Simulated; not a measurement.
Consider the substitution at a C–C bond: `CC1[SiH2]S1` + `[NH2][AlH][SiH2]S` → `CS[SiH2][AlH][NH2]` + `C1[SiH2]S1`.

Isolated molecules relaxed with PBE0-D4/def2-TZVP; ΔE leaves out vibrations. CCSD(T)/CBS adds triple-zeta CCSD(T) − MP2 to the extrapolated MP2 energy (def2 sets, frozen cores). Functionals use def2-TZVPP. B3LYP here is the variant with VWN-RPA as its local correlation; programs differ in this. HSE06 is defined as in plane-wave codes. One conformer a species, not always the lowest.

```json
{"level": "LDA (SPW92)", "ΔE (kJ/mol)": "20.0", "difference from CCSD(T)/CBS": "1.8"}
{"level": "PBE-D4", "ΔE (kJ/mol)": "14.8", "difference from CCSD(T)/CBS": "-3.4"}
{"level": "revPBE-D4", "ΔE (kJ/mol)": "13.8", "difference from CCSD(T)/CBS": "-4.4"}
{"level": "BLYP-D4", "ΔE (kJ/mol)": "14.4", "difference from CCSD(T)/CBS": "-3.8"}
{"level": "r2SCAN-D4", "ΔE (kJ/mol)": "16.5", "difference from CCSD(T)/CBS": "-1.7"}
{"level": "B97M-V", "ΔE (kJ/mol)": "17.8", "difference from CCSD(T)/CBS": "-0.4"}
{"level": "PBE0-D4", "ΔE (kJ/mol)": "16.3", "difference from CCSD(T)/CBS": "-1.9"}
{"level": "B3LYP-D4", "ΔE (kJ/mol)": "15.8", "difference from CCSD(T)/CBS": "-2.4"}
{"level": "r2SCANh-D4", "ΔE (kJ/mol)": "16.8", "difference from CCSD(T)/CBS": "-1.4"}
{"level": "r2SCAN0-D4", "ΔE (kJ/mol)": "17.2", "difference from CCSD(T)/CBS": "-1.0"}
{"level": "HSE06-D4", "ΔE (kJ/mol)": "16.2", "difference from CCSD(T)/CBS": "-2.0"}
{"level": "BHLYP-D4", "ΔE (kJ/mol)": "17.2", "difference from CCSD(T)/CBS": "-1.0"}
{"level": "ωB97X-V", "ΔE (kJ/mol)": "16.8", "difference from CCSD(T)/CBS": "-1.4"}
{"level": "ωB97M-V", "ΔE (kJ/mol)": "16.7", "difference from CCSD(T)/CBS": "-1.5"}
{"level": "B2PLYP", "ΔE (kJ/mol)": "18.5", "difference from CCSD(T)/CBS": "0.3"}
{"level": "PBE", "ΔE (kJ/mol)": "16.1", "difference from CCSD(T)/CBS": "-2.1"}
{"level": "revPBE", "ΔE (kJ/mol)": "15.9", "difference from CCSD(T)/CBS": "-2.3"}
{"level": "BLYP", "ΔE (kJ/mol)": "16.8", "difference from CCSD(T)/CBS": "-1.4"}
{"level": "r2SCAN", "ΔE (kJ/mol)": "17.0", "difference from CCSD(T)/CBS": "-1.2"}
{"level": "PBE0", "ΔE (kJ/mol)": "17.6", "difference from CCSD(T)/CBS": "-0.6"}
{"level": "r2SCANh", "ΔE (kJ/mol)": "17.4", "difference from CCSD(T)/CBS": "-0.8"}
{"level": "r2SCAN0", "ΔE (kJ/mol)": "17.9", "difference from CCSD(T)/CBS": "-0.3"}
{"level": "HSE06", "ΔE (kJ/mol)": "17.5", "difference from CCSD(T)/CBS": "-0.7"}
{"level": "CAM-B3LYP", "ΔE (kJ/mol)": "19.5", "difference from CCSD(T)/CBS": "1.3"}
{"level": "LC-ωPBE", "ΔE (kJ/mol)": "18.5", "difference from CCSD(T)/CBS": "0.3"}
{"level": "RPA@PBE/def2-TZVPP", "ΔE (kJ/mol)": "20.0", "difference from CCSD(T)/CBS": "1.8"}
{"level": "HF/def2-SVP", "ΔE (kJ/mol)": "30.5", "difference from CCSD(T)/CBS": "12.3"}
{"level": "MP2/def2-SVP", "ΔE (kJ/mol)": "32.2", "difference from CCSD(T)/CBS": "14.0"}
{"level": "CCSD/def2-SVP", "ΔE (kJ/mol)": "31.8", "difference from CCSD(T)/CBS": "13.6"}
{"level": "CCSD(T)/def2-SVP", "ΔE (kJ/mol)": "31.5", "difference from CCSD(T)/CBS": "13.3"}
{"level": "HF/def2-TZVPP", "ΔE (kJ/mol)": "20.8", "difference from CCSD(T)/CBS": "2.6"}
{"level": "MP2/def2-TZVPP", "ΔE (kJ/mol)": "20.4", "difference from CCSD(T)/CBS": "2.2"}
{"level": "SCS-MP2/def2-TZVPP", "ΔE (kJ/mol)": "20.2", "difference from CCSD(T)/CBS": "2.0"}
{"level": "CCSD/def2-TZVPP", "ΔE (kJ/mol)": "21.0", "difference from CCSD(T)/CBS": "2.8"}
{"level": "CCSD(T)/def2-TZVPP", "ΔE (kJ/mol)": "20.0", "difference from CCSD(T)/CBS": "1.8"}
{"level": "MP2/def2-QZVPP", "ΔE (kJ/mol)": "19.3", "difference from CCSD(T)/CBS": "1.1"}
{"level": "SCS-MP2/def2-QZVPP", "ΔE (kJ/mol)": "19.2", "difference from CCSD(T)/CBS": "1.0"}
{"level": "HF/CBS(def2)", "ΔE (kJ/mol)": "20.8", "difference from CCSD(T)/CBS": "2.6"}
{"level": "MP2/CBS(def2)", "ΔE (kJ/mol)": "18.6", "difference from CCSD(T)/CBS": "0.4"}
{"level": "CCSD/CBS(def2)", "ΔE (kJ/mol)": "19.2", "difference from CCSD(T)/CBS": "1.0"}
{"level": "CCSD(T)/CBS", "ΔE (kJ/mol)": "18.2", "difference from CCSD(T)/CBS": "0"}
```

Largest T1 diagnostic among the species: 0.013.

At CCSD(T), def2-SVP lies +13.3 kJ/mol from the extrapolated value and def2-TZVPP +1.8 kJ/mol. Leaving LDA and LC-ωPBE aside and taking each functional with its dispersion term where it has one, the values, not all of them listed here, spread over 5.3 kJ/mol, from revPBE-D4 to PBE-QIDH. LDA lies +3.9 kJ/mol from PBE without D4.

CCSD(T)/CBS has its own doubt, a few kJ/mol and more with outer-core shells, so smaller differences from it don't rank the levels.

Wall-clock times of runs on species here (7 to 13 atoms): revPBE-D4/def2-TZVPP single point (4 runs), 2.3 to 3.1 s each; LC-wPBE/def2-TZVPP single point (4 runs), 3.2 to 3.8 s each; r2SCANh-D4/def2-TZVPP single point (4 runs), 4.6 to 7.5 s each; r2SCAN0-D4/def2-TZVPP single point (4 runs), 5 to 7.5 s each; MP2/def2-QZVPP single point (4 runs), 20 to 48 s each; PBE0-D4/def2-TZVP vibrational analysis (4 runs), 1.8 to 3.2 min each. They ran on 2 to 4 threads of various AMD EPYC, Arm Neoverse and Intel Xeon processors (where recorded). Some hosts were shared with other jobs. The program was a development build.
